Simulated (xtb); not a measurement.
HIn, charge +1, doublet, at the geometry of the source list (GFN-xTB shapes and energies of metal compounds can be far from the true ones) (a state made from the parent by changing its charge; the spin is typed, not shown lowest); GFN2-xTB run with xtb 6.7.1.

A correct input:

Input for xtb:
```
$ xtb mol.xyz --gfn 2 --chrg 1 --uhf 1 --json

# file mol.xyz
2

In     0.54800000     0.16620000    -0.80130000
H     -0.54800000    -0.16620000     0.80130000
```

It converges to -1.24539 Eh.

Edit:
```diff
-$ xtb mol.xyz --gfn 2 --chrg 1 --uhf 1 --json
+$ xtb mol.xyz --gfn 3 --chrg 1 --uhf 1 --json
```

**Question.** What does the program do after this edit?

**Answer.** --gfn 3 names no method. The program accepts it and gives the same energy as the correct input, -1.24539 Eh, so here the slip does no harm.

Edit:
```diff
 # file mol.xyz
-2
+1
-H     -0.54800000    -0.16620000     0.80130000
```

**Question.** What does the program do after this edit?

**Answer.** The line of atom 2 (H) was lost. The run ends without an error, but with the wrong result: -0.83140 Eh against -1.24539 Eh for the correct input (259.8 kcal/mol). Signs: gap 9.64 eV in place of 5.70 eV; gradient norm 0.000 Eh/bohr in place of 0.022 Eh/bohr.

Edit:
```diff
 # file mol.xyz
-2
+1
```

**Question.** Predict the outcome of the edited job.

**Answer.** The first line of the XYZ file counts one atom too few. The run ends without an error, but with the wrong result: -0.83140 Eh against -1.24539 Eh for the correct input (259.8 kcal/mol). Signs: gap 9.64 eV in place of 5.70 eV; gradient norm 0.000 Eh/bohr in place of 0.022 Eh/bohr.

Edit:
```diff
-$ xtb mol.xyz --gfn 2 --chrg 1 --uhf 1 --json
+$ xtb mol.xyz --gfn 2 --uhf 1 --json
+# file .CHRG
+2
+
```

**Question.** What happens when this is run?

**Answer.** A .CHRG file left from another job sets the charge, as no --chrg was typed. The run ends without an error, but with the wrong result: -0.44684 Eh against -1.24539 Eh for the correct input (501.1 kcal/mol). Signs: gap 3.94 eV in place of 5.70 eV; gradient norm 0.020 Eh/bohr in place of 0.022 Eh/bohr.
